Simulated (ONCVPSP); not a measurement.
**Cutoff test, gold, ONCV**

```json
{"Element": "gold (Au)", "Generator": "ONCVPSP 4.0.1", "Type": "optimised norm-conserving Vanderbilt (ONCV)", "Functional": "PBE", "Relativity": "scalar-relativistic", "Frozen core": "[Kr] 4d10 4f14", "Valence charge": "19", "Reference configuration": "5s2 5p6 5d10 6s0.75 6p0.25", "Partial waves": "5s+6s: rc 1.40 bohr, ncon 4, nbas 8, qcut 8.4 1/bohr, 2 projectors; 5p+6p: rc 1.85 bohr, ncon 4, nbas 9, qcut 7.8 1/bohr, 3 projectors, debl 1 Ha; 5d: rc 1.70 bohr, ncon 4, nbas 8, qcut 9.5 1/bohr, 2 projectors, debl 0.5 Ha; f scattering state at 0.39 Ha: rc 2.16 bohr, ncon 4, nbas 8, qcut 7.5 1/bohr, 1 projector", "Local potential": "polynomial inside 1.20 bohr (lpopt 4, dvloc0 0 Ha)", "Core correction": "none"}
```

**Question.** For each optimised wave give the share of its norm inside rc, the residual kinetic energy above qcut (Ha) and the cutoffs (Ha) for errors of 10, 1, 0.1 and 0.01 mHa per electron.

**Answer.**

```csv
wave,norm inside rc,residual KE,10 mHa,1 mHa,0.1 mHa,0.01 mHa
5s,0.931,2.4e-05,22.9,28.4,32.4,57.9
6s,0.048,1.6e-05,19.0,26.2,31.5,39.0
5p,0.966,2.1e-08,12.8,16.2,19.2,21.6
6p,0.023,8.0e-08,7.5,11.3,14.4,17.0
p projector 3,0.094,7.4e-07,10.2,13.3,16.4,25.1
5d,0.637,8.9e-09,16.5,21.8,26.2,30.2
d projector 2,0.047,3.4e-10,11.1,16.8,21.9,26.2
f projector 1,0.017,4.8e-09,2.2,7.5,13.3,18.1
```

The occupied waves need 28 Ha and 32 Ha for 1 and 0.1 mHa. 2 of 4 tests not solved or not reliable.

The ONCVPSP run behind this took 5.6 s of wall time on one thread (processor not recorded).
